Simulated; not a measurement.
Consider the formal exchange of groups at the Si–O bond: `O=C[SiH2]O[SiH3]` + `BO` → `O=C[SiH2]BO` + `O[SiH3]`.

Isolated molecules relaxed with PBE0-D4/def2-TZVP; ΔE leaves out vibrations. CCSD(T)/CBS adds triple-zeta CCSD(T) − MP2 to the extrapolated MP2 energy (def2 sets, frozen cores). This one scheme is used for every species. Functionals use def2-TZVPP. Each species was taken in one conformer, which may not be the lowest.

CCSD(T)/CBS gives +114.4 kJ/mol.

(1) Another level gave +96.5 kJ/mol. Which?
A. r2SCAN/def2-TZVPP
B. CCSD/def2-TZVPP
C. PBE0/def2-TZVPP
D. SCS-MP2/def2-TZVPP

Largest T1 diagnostic among the species: 0.017.

## Answers

(1) C. PBE0 96.5, SCS-MP2/def2-TZVPP 126.3, CCSD/def2-TZVPP 118.9, r2SCAN 107.2 kJ/mol.

In def2-TZVPP, CCSD(T) changes the Hartree–Fock value by −34.1 kJ/mol (the triples alone add −5.5 kJ/mol) and MP2 changes it by −26.3 kJ/mol. The D4 term adds +3.6 kJ/mol with B3LYP and +2.2 kJ/mol with PBE0; it sums over pairs of atoms, weighted by their polarisabilities, and B3LYP, whose exchange is more repulsive, gets the larger term. From PBE to PBE0 (25 % exact exchange), in def2-TZVPP and without D4, ΔE moves by +11.2 kJ/mol.

B3LYP here is the variant with VWN-RPA as its local correlation; programs differ in this.

CCSD(T)/CBS has its own doubt, a few kJ/mol and more with outer-core shells, so smaller differences from it don't rank the levels.

Wall-clock times of runs on species here (5 to 11 atoms): PBE0-D4/def2-TZVPP single point (4 runs), 0.65 to 3.3 s each; CCSD(T)/def2-TZVPP single point (4 runs), 2.5 s to 3.1 min each. They ran on 2 to 4 threads of Arm Neoverse V1 (where recorded). Some hosts were shared, and the program was a development build.
